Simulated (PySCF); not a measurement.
A homologous series of growing length: n-germane mercapto/mercapto. All species are isolated molecules in the gas phase. One relaxed conformer stands for each flexible species; it need not be the lowest. Strings in code marks are SMILES.

The numbers are results of PBE-D3(BJ)/def2-TZVP // B3LYP-D3(BJ)/def2-SVP (PySCF), not measurements. 

```json
[
 {"n": "2", "species": "`[SH][GeH2][GeH2][SH]`", "HOMO–LUMO gap (eV)": "4.13"},
 {"n": "3", "species": "`[GeH2]([GeH2][GeH2][SH])[SH]`", "HOMO–LUMO gap (eV)": "3.84"},
 {"n": "4", "species": "`[SH][GeH2][GeH2][GeH2][GeH2][SH]`", "HOMO–LUMO gap (eV)": "3.78"},
 {"n": "5", "species": "`[SH][GeH2][GeH2][GeH2][GeH2][GeH2][SH]`", "HOMO–LUMO gap (eV)": "3.84"},
 {"n": "6", "species": "`[SH][GeH2][GeH2][GeH2][GeH2][GeH2][GeH2][SH]`", "HOMO–LUMO gap (eV)": "3.61"}
]
```

Question: Fit the HOMO–LUMO gap to a + b/n by least squares and give the limit of the infinite chain.

Answer: a = 3.46 eV and b = 1.29 eV, with a largest residual of 0.12 eV. The limit a is a rough one: it is extrapolated from five short chains, and the gap does not fall evenly (n = 5 lies above n = 4). With one conformer per chain, differences in backbone conformation can shift the gap as well as length.
